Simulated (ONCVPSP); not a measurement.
# Before and after: ONCV potential for polonium

```json
{"Element": "polonium", "Generator": "ONCVPSP 4.0.1", "Type": "optimised norm-conserving Vanderbilt (ONCV)", "Functional": "PBE", "Relativity": "scalar-relativistic", "Frozen core": "[Xe]", "Valence charge": "30", "Reference configuration": "4f14 5d10 6s2 6p2.5 (charge +1.5)", "Partial waves": "6s: rc 1.90 bohr, ncon 3, nbas 6, qcut 3.4 1/bohr, 2 projectors, debl 1.9 Ha; 6p: rc 2.45 bohr, ncon 4, nbas 7, qcut 3.4 1/bohr, 2 projectors, debl 2.5 Ha; 5d: rc 1.25 bohr, ncon 4, nbas 7, qcut 7.5 1/bohr, 2 projectors, debl 2.8 Ha; 4f: rc 0.50 bohr, ncon 4, nbas 9, qcut 39.8 1/bohr, 2 projectors, debl 2.7 Ha", "Local potential": "polynomial inside 0.50 bohr (lpopt 5, dvloc0 0 Ha)", "Core correction": "Teter function, fcfact 3.5, rcfact 1.3"}
```

In the f channel the program set the typed energies aside and used -6.854, 0.250 Ha.

Change: s: qcut 2.9; p: qcut 2.9; d: qcut 6.5; f: qcut 34.3.

Cutoffs: the cutoffs (Ha) at which the residual kinetic energy of the hardest occupied pseudo-wave falls to 1 and 0.1 mHa per electron; they do not see the model core or the augmentation charge, which bear on the density cutoff. Errors are all-electron minus pseudo energies relative to the spin-unpolarised reference configuration.

Task: How do hardness, ghosts and transferability respond?

Result: The potential gets softer (601 Ha and 664 Ha → 509 Ha and 552 Ha); both files keep a bound ghost (p, s); of the 4 tests that both files solve, the error grows in 0 and shrinks in 1 by more than 15 % and 0.3 meV (median size 6.1 → 5.6 meV).

```tsv
quantity	base	changed
cutoff, loose	601 Ha	509 Ha
cutoff, tight	664 Ha	552 Ha
loose cutoff by channel	s 18 Ha, p 6.5 Ha, d 27 Ha, f 601 Ha	s 23 Ha, p 12 Ha, d 44 Ha, f 509 Ha
bound ghosts	s, p	s, p
GHOST(+) flags under 300 eV	s at 136.7 eV, d at 137.5 eV	s at 139.0 eV, d at 156.5 eV
error for 4f14 5d10 6s2 6p4, meV [ΔE -16.68 eV]	+7.3	+6.7
error for 4f14 5d10 6s2 6p3, meV [ΔE -7.47 eV]	+3.6	+3.5
error for 4f14 5d10 6s2 6p2, meV [ΔE 9.52 eV]	-4.8	-5.0
error for 4f14 5d10 6s0 6p6, meV [ΔE 6.55 eV]	-11	-6.2
s: phases at 1.93 bohr within 0.05 rad from the reference energy up to (Ha; the scan ends near 5)	3.3	3.4
p: phases at 2.49 bohr within 0.05 rad from the reference energy up to (Ha; the scan ends near 5)	n/a	n/a
d: phases at 1.27 bohr within 0.05 rad from the reference energy up to (Ha; the scan ends near 5)	4.9	to the end of the scan
f: phases at 0.51 bohr within 0.05 rad from the reference energy up to (Ha; the scan ends near 5)	to the end of the scan	to the end of the scan
rms error of d²Exc/dni dnj with the model core, mHa	7.38	7.32
```

 A true bound ghost makes a file unfit for plane-wave use even where its test errors are small: the radial tests pick states by their node count and pass the ghost by.

The phases are scanned on a grid, which can step over a narrow ghost, so a range of agreement may be shorter than given.

Of two timed runs behind this, the shorter took 7.4 s of wall time and the longer 7.5 s, on one thread (processor not recorded).
